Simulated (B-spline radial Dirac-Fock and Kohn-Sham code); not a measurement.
# Magnetic form factor of the 5d shell of Po¹⁴⁺

System: polonium as Po¹⁴⁺ in the configuration 1s2 2s2 2p6 3s2 3p6 3d10 4s2 4p6 4d10 4f14 5s2 5p6 5d2.

The run's input, task.json:

```json
{"items": [{
  "Z": 84,
  "q": 14,
  "cfg": [[1, 0, 2], [2, 0, 2], [2, 1, 6], [3, 0, 2], [3, 1, 6], [3, 2, 10], [4, 0, 2], [4, 1, 6], [4, 2, 10], [4, 3, 14], [5, 0, 2], [5, 1, 6], [5, 2, 2]],
  "A": 209,
  "rrms": 5.5628,
  "do": ["scatter"],
  "s": [0.0, 0.05, 0.1, 0.15, 0.2, 0.25, 0.3, 0.35, 0.4, 0.45, 0.5, 0.6, 0.7, 0.8, 0.9, 1.0, 1.1, 1.2, 1.4, 1.6, 1.8, 2.0, 2.5, 3.0, 3.5, 4.0, 5.0, 6.0],
  "pz": [0, 0.1, 0.2, 0.3, 0.4, 0.5, 0.6, 0.8, 1.0, 1.2, 1.4, 1.6, 1.8, 2.0, 2.5, 3.0, 4.0, 5.0, 7.0, 10.0, 15.0, 20.0, 30.0, 40.0, 60.0, 100.0],
  "hv_scatter": [5000, 10000, 17479.3, 30000, 100000, 200000, 500000, 1000000]
}]}
```

Command: `python xray_run.py task.json out`

These are calculated numbers from a radial B-spline solver; the model is configuration-average Dirac-Fock orbitals. ⟨j_K⟩ is the integral of the 5d radial density with the spherical Bessel function j_K(4πsr), s = sin θ/λ.

| s (Å⁻¹) | ⟨j0⟩ | ⟨j2⟩ | ⟨j4⟩ |
| --- | --- | --- | --- |
| 0 | 1.0000 | 0.0000 | 0.0000 |
| 0.05 | 0.9801 | 0.0079 | 0.0000 |
| 0.1 | 0.9225 | 0.0306 | 0.0003 |
| 0.15 | 0.8328 | 0.0647 | 0.0016 |
| 0.2 | 0.7195 | 0.1056 | 0.0047 |
| 0.25 | 0.5927 | 0.1480 | 0.0105 |
| 0.3 | 0.4628 | 0.1865 | 0.0196 |
| 0.35 | 0.3389 | 0.2169 | 0.0319 |
| 0.4 | 0.2283 | 0.2364 | 0.0471 |
| 0.45 | 0.1359 | 0.2437 | 0.0640 |
| 0.5 | 0.0639 | 0.2390 | 0.0815 |
| 0.6 | -0.0200 | 0.2008 | 0.1124 |
| 0.7 | -0.0406 | 0.1416 | 0.1305 |
| 0.8 | -0.0253 | 0.0815 | 0.1319 |
| 0.9 | 0.0020 | 0.0341 | 0.1183 |
| 1 | 0.0263 | 0.0042 | 0.0953 |
| 1.1 | 0.0409 | -0.0094 | 0.0690 |
| 1.2 | 0.0456 | -0.0112 | 0.0442 |
| 1.4 | 0.0350 | 0.0021 | 0.0096 |
| 1.6 | 0.0167 | 0.0165 | -0.0034 |

Radial moments of the shell: ⟨r²⟩ = 1.088, ⟨r⁴⟩ = 1.682, ⟨r⁶⟩ = 3.437 in powers of bohr.
